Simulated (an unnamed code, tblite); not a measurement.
Cost and result up the ladder for cis-Cu(acnac)2 (C₁₀H₁₆CuN₂O₂) (31 atoms). The state is a doublet with charge 0. Geometry: PBE-D4/def2-SVP.

```xyz
31

Cu    0.002    0.007    0.007
O     1.640    0.299    1.066
C     2.852    0.188    0.673
C     3.896    0.479    1.734
C     3.268   -0.171   -0.626
C     2.383   -0.460   -1.693
C     2.971   -0.833   -3.040
N     1.062   -0.423   -1.575
H     4.931    0.366    1.361
H     3.754    1.512    2.113
H     3.740   -0.198    2.598
H     4.346   -0.229   -0.825
H     4.076   -0.820   -3.031
H     2.622   -0.129   -3.824
H     2.639   -1.850   -3.339
H     0.576   -0.659   -2.449
O    -0.922    0.505    1.677
C    -2.184    0.552    1.884
C    -2.584    0.973    3.285
C    -3.187    0.253    0.938
C    -2.929   -0.146   -0.396
C    -4.108   -0.429   -1.307
N    -1.706   -0.282   -0.892
H    -3.680    0.982    3.434
H    -2.118    0.287    4.021
H    -2.177    1.984    3.495
H    -4.235    0.335    1.255
H    -5.075   -0.323   -0.782
H    -4.044   -1.459   -1.716
H    -4.104    0.269   -2.170
H    -1.706   -0.579   -1.875
```

The unnamed code on 2 threads of AMD EPYC 7R13 on a shared host and a share (18 GiB) of an NVIDIA H100 80GB HBM3; xTB runs through tblite on one thread. Times are rough, summed over both states, and most runs start from the orbitals of an earlier one. PBE0-D4/def2-TZVP serves as the yardstick here, not as an exact answer. The other state is a triplet.

The xTB rows come from tblite. Single mean-field runs in def2-TZVP are fitted with def2-universal-jkfit. No other spin state of charge 0 was run. The order of the spin states hangs on the level: the singlet lies 0.19 eV below the triplet at PBE-D4/def2-TZVP, but 0.40 eV above it at PBE0-D4/def2-TZVP. The singlet is doubtful at PBE0-D4/def2-TZVP (restricted singlet with a triplet 0.40 eV lower at the same geometry).

Run but left out: HF/def2-TZVP (charge +1 triplet: ⟨S²⟩ 2.31, where a pure state has 2.00).

Raw xTB energies of ions are shifted by several eV, and xTB has no spin-polarisation term.

```tsv
level	functions	wall time	vertical IE (eV)	difference from PBE0-D4/def2-TZVP (eV)	remarks
GFN2-xTB	81	–	11.77	4.61	–
GFN1-xTB	97	–	12.37	5.21	–
PBE0-D4/def2-TZVP	575	14 s	7.16	0.00	–
PBE-D4/def2-TZVP (with forces)	575	15 s	6.80	-0.36	lower spin may lie lower (+1 triplet)
```
